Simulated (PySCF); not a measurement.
Ground-state electric properties of a mixed set of molecules.

All values: CAM-B3LYP/def2-SVPD (PySCF) at GFN2-xTB geometries, gas phase, one conformer each. Core orbitals are frozen in the response; Δα² is half the sum of the squared differences of the principal polarisabilities. Dipoles and anisotropies that the point group forbids are given as zero.

Question: Rank by HOMO–LUMO gap, highest first.
A. `CO[C@H](F)C#N`
B. `C[Si](C)(Cl)[Si](Cl)(Cl)Cl`
C. `C[SiH2][Si@@H](C)CCl`
D. `ClC(Cl)=C(Cl)Cl`
E. `O=CC(=O)C(Cl)=C=S`
F. `C(C)[SiH2][SiH2]CCl`

Answer: A (11.52 eV), C (10.06 eV), B (9.89 eV), F (9.48 eV), D (8.67 eV), E (5.97 eV).

Question: Rank by dipole moment, lowest first.
A. `[CH3:1][O:2][C@H:3]([F:4])[C:5]#[N:6]` with C1–O2–C3–F4 -68°
B. `[CH3:1][SiH2:2][Si@@H:3]([CH3:4])[CH2:5][Cl:6]` with C1–Si2–Si3–C4 -173°, Si2–Si3–C5–Cl6 -51°
C. `[O:1]=[CH:2][C:3](=[O:4])[C:5]([Cl:6])=[C:7]=[S:8]` with O1–C2–C3–O4 180°, C2–C3–C5–Cl6 180°
D. `[CH3:1][CH2:2][SiH2:3][SiH2:4][CH2:5][Cl:6]` with C1–C2–Si3–Si4 -64°, C2–Si3–Si4–C5 151°, Si3–Si4–C5–Cl6 178°
E. `[CH3:1][CH2:2][O:3][C:4]([F:5])([F:6])[F:7]` with C1–C2–O3–C4 180°
F. `[SiH3:1][CH2:2][C:3]1=[CH:4][CH2:5]1` with Si1–C2–C3–C4 -102°

Answer: F (0.87 D), B (1.64 D), C (2.17 D), D (2.48 D), E (3.09 D), A (4.50 D).

Question: Rank by polarisability anisotropy Δα, lowest first.
A. `ClC(Cl)=C(Cl)Cl`
B. `[CH3:1][CH2:2][SiH2:3][SiH2:4][CH2:5][Cl:6]` with C1–C2–Si3–Si4 -64°, C2–Si3–Si4–C5 151°, Si3–Si4–C5–Cl6 178°
C. `C[Si](C)(Cl)[Si](Cl)(Cl)Cl`
D. `[CH3:1][SiH2:2][Si@@H:3]([CH3:4])[CH2:5][Cl:6]` with C1–Si2–Si3–C4 -173°, Si2–Si3–C5–Cl6 -51°
E. `[CH3:1][CH2:2][O:3][C:4]([F:5])([F:6])[F:7]` with C1–C2–O3–C4 180°
F. `[O:1]=[CH:2][C:3](=[O:4])[C:5]([Cl:6])=[C:7]=[S:8]` with O1–C2–C3–O4 180°, C2–C3–C5–Cl6 180°

Answer: C (1.33 Å³), E (1.63 Å³), D (2.16 Å³), B (6.00 Å³), A (6.24 Å³), F (12.42 Å³).

All values together:

```tsv
SMILES	formula	μ (D)	HOMO (eV)	LUMO (eV)	α (Å³)	Δα (Å³)	electrons	α per electron (Å³)
C[Si](C)(Cl)[Si](Cl)(Cl)Cl	C2H6Cl4Si2	2.55	-9.58	0.31	18.93	1.33	114	0.166
C[SiH2][Si@@H](C)CCl	C3H11ClSi2	1.64	-9.25	0.81	15.71	2.16	74	0.212
O=CC(=O)C(Cl)=C=S	C4HClO2S	2.17	-8.40	-2.43	14.39	12.42	74	0.194
CC[SiH2][SiH2]CCl	C3H11ClSi2	2.48	-9.06	0.42	16.05	6.00	74	0.217
ClC(Cl)=C(Cl)Cl	C2Cl4	0.00	-8.75	-0.08	12.00	6.24	80	0.150
CO[C@H](F)C#N	C3H4FNO	4.50	-10.83	0.70	6.82	3.03	46	0.148
[SiH3]CC1=CC1	C4H8Si	0.87	-7.98	1.12	10.82	3.55	46	0.235
CCOC(F)(F)F	C3H5F3O	3.09	-11.05	1.17	6.73	1.63	58	0.116
```

Conformers: `[CH3:1][SiH2:2][Si@@H:3]([CH3:4])[CH2:5][Cl:6]` with C1–Si2–Si3–C4 -173°, Si2–Si3–C5–Cl6 -51°; `[O:1]=[CH:2][C:3](=[O:4])[C:5]([Cl:6])=[C:7]=[S:8]` with O1–C2–C3–O4 180°, C2–C3–C5–Cl6 180°; `[CH3:1][CH2:2][SiH2:3][SiH2:4][CH2:5][Cl:6]` with C1–C2–Si3–Si4 -64°, C2–Si3–Si4–C5 151°, Si3–Si4–C5–Cl6 178°; `[CH3:1][O:2][C@H:3]([F:4])[C:5]#[N:6]` with C1–O2–C3–F4 -68°; `[SiH3:1][CH2:2][C:3]1=[CH:4][CH2:5]1` with Si1–C2–C3–C4 -102°; `[CH3:1][CH2:2][O:3][C:4]([F:5])([F:6])[F:7]` with C1–C2–O3–C4 180°.

How closely does the mean polarisability follow the number of electrons in this set?

The correlation coefficient is 0.82; α per electron runs from 0.116 to 0.235 Å³.

Time and hardware: 8 timed runs behind this (TDDFT CAM-B3LYP/def2-SVPD; inputs of 6 to 17 atoms) took 15 to 71 s of wall time each (median 39 s), on one thread of various Arm Neoverse processors (where recorded). Some hosts were shared with other jobs.
